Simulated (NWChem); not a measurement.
```tsv
	SMILES	formula	geometry optimised at
A	[GeH][I]	GeHI, singlet	PBE0/def2-SVP
B	[F][Ge][I]	GeIF, singlet	PBE0/def2-SVP
C	O[Si@@]1(Cl)N=CO1	CH2ClNO2Si	B3LYP/6-31G* (spherical d)
D	[OH][Sb]([OH])[OH]	SbH3O3	PBE0/def2-SVP
```

**Question.** Rank by lowest singlet excitation energy, lowest first, as NWChem gives it at B3LYP/def2-SVP, TDA; def2 core potentials past Kr. Flexible species stand in one conformer each, which need not be the lowest.

**Answer.** A (2.34 eV), B (3.25 eV), C (5.34 eV), D (5.83 eV)
